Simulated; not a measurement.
Start from `N[SiH2]OC=O` and change one atom or group to get `CCOC=O`.

PBE0-D4/def2-TZVP geometries, multiplicity 1. Each molecule was computed in one conformer, which needn't be the lowest.

| property | `N[SiH2]OC=O` |
| --- | --- |
| HOMO energy (PBE0/def2-TZVPP) / eV | -7.94 |
| LUMO energy (PBE/def2-TZVPP) / eV | -1.23 |
| HOMO–LUMO gap (PBE0/def2-TZVPP) / eV | 7.88 |
| HOMO energy (PBE/def2-TZVPP) / eV | -6.39 |
| LUMO energy (B3LYP/def2-TZVPP) / eV | -0.37 |
| HOMO–LUMO gap (ωB97M-V/def2-TZVPP) / eV | 12.32 |

(1) What does the change do to each property? (Estimate.)

Results:

(1) The program gave:
```json
{"property": "HOMO energy (PBE0/def2-TZVPP) / eV", "`CCOC=O`": "-8.25", "shift": "-0.31"}
{"property": "LUMO energy (PBE/def2-TZVPP) / eV", "`CCOC=O`": "-1.04", "shift": "0.19"}
{"property": "HOMO–LUMO gap (PBE0/def2-TZVPP) / eV", "`CCOC=O`": "8.38", "shift": "0.50"}
{"property": "HOMO energy (PBE/def2-TZVPP) / eV", "`CCOC=O`": "-6.57", "shift": "-0.18"}
{"property": "LUMO energy (B3LYP/def2-TZVPP) / eV", "`CCOC=O`": "-0.19", "shift": "0.18"}
{"property": "HOMO–LUMO gap (ωB97M-V/def2-TZVPP) / eV", "`CCOC=O`": "13.11", "shift": "0.79"}
```

With PBE0 the HOMO falls by 0.31 eV and the LUMO rises by 0.18 eV, so the gap widens by about 0.49 eV. PBE moves the HOMO by -0.18 eV and ωB97M-V by -0.36 eV.

B3LYP here is the variant with VWN-RPA as its local correlation; programs differ in this.

Positive LUMOs are unbound, so they and the gaps depend on the basis.

Wall times of runs on species here (10 to 11 atoms): PBE0-D4/def2-TZVPP single point (2 runs), 1.4 to 1.6 s each; wB97M-V/def2-TZVPP single point (2 runs), 4.1 to 7 s each; PBE0-D4/def2-TZVP relaxation (2 runs), 14 to 21 s each. They ran on 4 threads of Arm Neoverse V2 or Intel Xeon 6975P-C. The hosts were shared, so the times are rough. The program was a development build.
